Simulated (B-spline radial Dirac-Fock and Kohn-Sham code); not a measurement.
**Elastic scattering of 87.7 eV electrons by the Ds atom**

These are calculated numbers from a B-spline atomic structure program; the model is relativistic (Dirac) partial waves in the static field of the Dirac-Fock atom with Furness-McCarthy exchange, without polarisation or absorption potentials. Below a few hundred eV the neglected polarisation potential matters, most of all at small angles.

| θ (°) | dσ/dΩ (Å²/sr) | Sherman function |
| --- | --- | --- |
| 5 | 27.5 | 0.007 |
| 10 | 22.3 | 0.016 |
| 15 | 15.7 | 0.029 |
| 20 | 9.78 | 0.050 |
| 25 | 5.34 | 0.084 |
| 30 | 2.56 | 0.142 |
| 35 | 1.11 | 0.224 |
| 40 | 0.533 | 0.239 |
| 45 | 0.404 | 0.049 |
| 50 | 0.419 | -0.146 |
| 55 | 0.411 | -0.267 |
| 60 | 0.336 | -0.378 |
| 65 | 0.221 | -0.537 |
| 70 | 0.119 | -0.784 |
| 75 | 0.0685 | -0.888 |
| 80 | 0.0732 | -0.400 |
| 85 | 0.109 | -0.047 |
| 90 | 0.142 | 0.058 |
| 95 | 0.148 | 0.071 |
| 100 | 0.125 | 0.027 |
| 105 | 0.0893 | -0.108 |
| 110 | 0.0652 | -0.374 |
| 115 | 0.0676 | -0.548 |
| 120 | 0.0932 | -0.481 |
| 125 | 0.123 | -0.377 |
| 130 | 0.131 | -0.315 |
| 135 | 0.106 | -0.299 |
| 140 | 0.0550 | -0.348 |
| 145 | 0.00959 | -0.652 |
| 150 | 0.0115 | 0.433 |
| 155 | 0.0944 | 0.137 |
| 160 | 0.266 | 0.064 |
| 165 | 0.500 | 0.034 |
| 170 | 0.740 | 0.018 |
| 175 | 0.921 | 0.008 |

The total elastic cross section is 11.9 Å², the first transport cross section 2.30 Å² and the second, weighted with (3/2) sin²θ, 3.30 Å². The mean deflection is ⟨1 − cos θ⟩ = 0.193, and 6.6 % of the collisions scatter beyond 90°.

On this grid of angles the cross section has minima near 45°, 75°, 110°, 145°, from interference among the few low partial waves with large phase shifts.

Phase shifts modulo π (rad) for κ = −1 to −5: 1.164, 1.412, 1.548, 0.951, 1.092.
